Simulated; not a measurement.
The numbers below are computed, except where a source is named.
Polarisability of the curium ion Cm+, [Rn] 5f7 7s2, at imaginary frequency. Level of theory: scalar-relativistic Kohn-Sham, LDA (Slater exchange, Perdew-Wang correlation), spin-polarised, spherical densities, finite nucleus; open shells are filled with parallel spins first (spin-orbit coupling, left out, can overturn this in heavy ions); Fermi nuclear charge, rms radius 5.8153 fm (a radial shooting solver on a logarithmic mesh with Libxc functionals). Response by self-consistent Sternheimer equations with the Hartree and adiabatic LDA kernel, the relativistic mass of each level held fixed and spin-orbit coupling left out.

w (hartree)  alpha1(iw) (bohr^3)
0.00266                    63.43
0.0143                     63.15
0.0360                     61.68
0.0697                     57.39
0.118                      49.03
0.186                      37.62
0.280                      26.33
0.413                      17.57
0.605                      11.61
0.892                      7.649
1.35                       4.857
2.12                       2.816
3.59                       1.396
6.94                      0.5247
17.5                      0.1167

Static values: alpha1 = 63.44 bohr^3 (9.400 angstrom^3; uncoupled 115.0). C6 = 750.3, triple-dipole C9 = 32880 atomic units. One-pole (London) frequency 4 C6 / (3 alpha1^2) = 0.249 hartree, against 0.385 for minus the highest occupied eigenvalue.

Run time: the calculation behind this took 1.9 s (wall time) on one thread (processor not recorded).
